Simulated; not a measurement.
Reaction (isomerisation): `C[Si](O)(F)S` → `O[SiH](F)CS`

Calculated with an electronic-structure code (gas phase, PBE0-D4/def2-TZVP geometries, no zero-point term in ΔE). CCSD(T)/CBS adds triple-zeta CCSD(T) − MP2 to the extrapolated MP2 energy (def2 sets, frozen cores). DFT in def2-TZVPP. B3LYP here is the variant with VWN-RPA as its local correlation; programs differ in this. Each species was taken in one conformer, which may not be the lowest.

```tsv
level	ΔE (kJ/mol)
PBE-D4	125.3
B3LYP-D4	125.0
B2PLYP	126.0
r2SCAN	131.6
```

**Question.** What does CCSD(T)/CBS give? (Best estimate.)

**Answer.** The calculation gave: +125.7 kJ/mol. The listed levels differ from it by -0.4, -0.7, 0.3, 5.9 kJ/mol.

Largest T1 diagnostic among the species: 0.011.

From PBE to PBE0 (25 % exact exchange), in def2-TZVPP and without D4, ΔE moves by +3.1 kJ/mol.

CCSD(T)/CBS has its own doubt, a few kJ/mol and more with outer-core shells, so smaller differences from it don't rank the levels.

Wall times of runs on species here (10 atoms): PBE-D4/def2-TZVPP single point (2 runs), 1.9 to 2.4 s each; PBE0-D4/def2-TZVP vibrational analysis, 2.2 min. They ran on 4 threads of Arm Neoverse V1 or Arm Neoverse V2. The hosts were shared with other jobs. The program was a development build.
